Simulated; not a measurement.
Reactions of C₂H₇BFN (`BN(C)CF`).

Calculated with an electronic-structure code (gas phase, PBE0-D4/def2-TZVP geometries, no zero-point term in ΔE). CCSD(T)/CBS is the MP2 limit (def2-TZVPP, def2-QZVPP) plus CCSD(T) − MP2 in def2-TZVPP, frozen cores. This one scheme is used for every species. For Ga, Ge outer-core shells are correlated without core-valence functions, which leaves a few kJ/mol of doubt a bond. Scalar relativity is left out up to krypton. Each species was taken in one conformer, which may not be the lowest. Close contacts that the SMILES don't draw, and that count in the energies: H···Al 1.99 Å in `B[NH][AlH][Cl]`.

```tsv
reaction	CCSD/CBS(def2) (kJ/mol)	CCSD(T)/CBS(def2) (kJ/mol)
`BN(C)CF` + `CSC=N` → `BN=CSC` + `CNCF`	30	29
`BN(C)CF` + `C[CH]([SiH3])[GeH3]` → `B[CH](C)[GeH3]` + `CN([SiH3])CF`	81	82
`BN(C)CF` + `[NH2][AlH][Cl]` → `B[NH][AlH][Cl]` + `CNCF`	25	23
`BN(C)CF` + `N=CO` → `O/C=N/CF` + `BNC`	3	4
`BN(C)CF` + `C#CC[SiH3]` → `BCC#C` + `CN([SiH3])CF`	97	100
`BN(C)CF` + `NC[SiH3]` → `B[SiH2]CN` + `CNCF`	168	170
`BN(C)CF` + `C[SiH](C)O[SiH3]` → `BO[SiH](C)C` + `CN([SiH3])CF`	71	70
`BN(C)CF` + `C[SiH2]N` → `BN[SiH2]C` + `CNCF`	1	2
`BN(C)CF` + `C=CN[SiH3]` → `BN([SiH3])C=C` + `CNCF`	8	7
`BN(C)CF` + `[SH][GaH2]` → `F[CH2][GaH][SH]` + `BNC`	-8	-8
```

Largest T1 diagnostic: 0.015, for `BN=CSC`.

Wall-clock times of runs on species here: PBE0-D4/def2-TZVP vibrational analysis (16 runs), 23 s to 3.8 min each. They ran on 2 to 4 threads of various AMD EPYC, Arm Neoverse and Intel Xeon processors (where recorded), plus one NVIDIA H100 GPU for 2 of the runs. Some shared hosts and GPUs; development build.
